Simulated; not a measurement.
Wavefunction ladder for CH$_{4}$FGaS, SMILES `[CH3][Ga]([F])[SH]`

Z-matrix (Å, degrees):
```
C
Ga 1 1.946
H 1 1.091 2 109.3
H 1 1.089 2 111.6 3 -121.0
H 1 1.091 2 109.3 3 118.1
F 2 1.759 1 118.2 3 -58.5
S 2 2.191 1 131.0 3 121.5
H 7 1.344 2 93.2 1 0.0
```

The species carries charge 0 and has multiplicity 1. Correlated methods include outer-core shells of Ga, which these sets cover unevenly. Scalar relativity is left out up to krypton. Geometry: relaxed with PBE0-D4/def2-TZVP. It is one conformer, not always the lowest. Frozen core, restricted reference.

```json
{"basis": "def2-SVP", "HF (Eh)": "-2460.02554", "MP2 corr.": "-0.67446", "CCSD corr.": "-0.69833", "(T)": "-0.01881", "CCSD(T) total": "-2460.74268"}
{"basis": "def2-TZVPP", "HF (Eh)": "-2460.58524", "MP2 corr.": "?", "CCSD corr.": "-0.85645", "(T)": "?", "CCSD(T) total": "?"}
{"basis": "def2-QZVPP", "HF (Eh)": "?", "MP2 corr.": "?", "CCSD corr.": "–", "(T)": "–", "CCSD(T) total": "–"}
```

Q: Fill in the withheld values. (Best estimate.)

A: the program gave: def2-TZVPP MP2 corr.: -0.83175; def2-TZVPP (T): -0.03322; def2-TZVPP CCSD(T) total: -2461.47491; def2-QZVPP HF (Eh): -2460.64344; def2-QZVPP MP2 corr.: -1.13082.

Wall-clock times of runs on this molecule (8 atoms): PBE0-D4/def2-SVP single point, 1.1 s; CCSD(T)/def2-SVP single point, 4.1 s; CCSD(T)/def2-TZVPP single point, 82 s; PBE0-D4/def2-TZVP vibrational analysis, 93 s. They ran on 4 threads of Arm Neoverse V1 (where recorded). Some hosts were shared, and the program was a development build.
